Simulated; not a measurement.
Coupled-cluster run, C₄H₆BFO₂, SMILES `C[B-]1(F)OC=CC=[O+]1`.

```yaml
crystal:
  periodic: [false, false, false]
  atoms:
    - {symbol: C, position_ang: [-0.232800, -1.852606, -1.182597]}
    - {symbol: B, position_ang: [0.447704, -0.710357, -0.331851]}
    - {symbol: F, position_ang: [1.798316, -0.822651, -0.100267]}
    - {symbol: O, position_ang: [0.252044, 0.661246, -1.008643]}
    - {symbol: C, position_ang: [0.135756, 1.720487, -0.320359]}
    - {symbol: C, position_ang: [-0.076673, 1.732971, 1.047589]}
    - {symbol: C, position_ang: [-0.303756, 0.510345, 1.656014]}
    - {symbol: O, position_ang: [-0.207933, -0.605272, 1.059801]}
    - {symbol: H, position_ang: [-1.304959, -1.690184, -1.321524]}
    - {symbol: H, position_ang: [0.226076, -1.917749, -2.172622]}
    - {symbol: H, position_ang: [-0.102394, -2.822392, -0.695291]}
    - {symbol: H, position_ang: [0.168432, 2.651536, -0.888568]}
    - {symbol: H, position_ang: [-0.184077, 2.658938, 1.590680]}
    - {symbol: H, position_ang: [-0.628736, 0.456489, 2.696336]}
basis:
  gaussian: {orbitals: def2-SVP}
correlation: {method: ccsd_t}
```

```sh
$ dft run in.yaml --threads 4 --pin off --events-out ev --progress --plain --max-ram 11315MiB
```

The program prints (abridged):

```
Functional definition: HF
1419 factors; integrals over basis functions are off by at most 1.5e-3 eV
mean field evaluation 1: about -11657.7018 eV, gradient 4.6e1 eV
mean field evaluation 2: about -11657.8910 eV, gradient 4.6e1 eV
mean field evaluation 4: about -11662.7564 eV, gradient 5.3e0 eV
mean field evaluation 8: about -11662.8400 eV, gradient 3.9e-1 eV
mean field -11662.84075705 eV, -428.6014924643 hartree, gradient 1.1e-6 eV, S^2 0.000000; 0 other end points of the search recorded, 0 dependent functions left out
8 core orbitals not correlated: weight in the atoms' cores, before any rotation towards them, 1.000 or more for the frozen orbitals, at most 0.000 for the correlated occupied ones
reference -11662.84075705 eV, -428.6014924643 hartree; 22, 22 occupied and 112, 112 virtual orbitals, 1419 factors
second order -31.44466304 eV of doubles, -0.00000000 eV of singles
cycle   1  -31.66434534 eV  change   -2.2e-1 eV  update   1.5e-1
cycle   2  -32.49657145 eV  change   -8.3e-1 eV  update   4.5e-2
cycle   3  -32.72832483 eV  change   -2.3e-1 eV  update   2.9e-2
cycle   4  -32.72526448 eV  change    3.1e-3 eV  update   9.3e-3
cycle   5  -32.71527034 eV  change    1.0e-2 eV  update   5.0e-3
cycle   6  -32.71620959 eV  change   -9.4e-4 eV  update   1.6e-3
cycle   7  -32.71645796 eV  change   -2.5e-4 eV  update   7.1e-4
cycle   8  -32.71614493 eV  change    3.1e-4 eV  update   2.7e-4
cycle   9  -32.71619471 eV  change   -5.0e-5 eV  update   1.3e-4
cycle  10  -32.71631750 eV  change   -1.2e-4 eV  update   6.8e-5
cycle  11  -32.71624915 eV  change    6.8e-5 eV  update   3.4e-5
cycle  12  -32.71626982 eV  change   -2.1e-5 eV  update   1.5e-5
perturbative correction -1.06065480 eV, -0.0389783450 hartree
Total energy: -11696.61768167 eV, -429.8427715493 hartree
```

Hardware: 4 threads of an Arm Neoverse V2 on a shared host. Wall time 38 s, peak host memory 1.3 GiB.

MP2 recovers 93.1 % of the CCSD(T) correlation energy and the triples give 3.1 %; T1 = 0.0179.
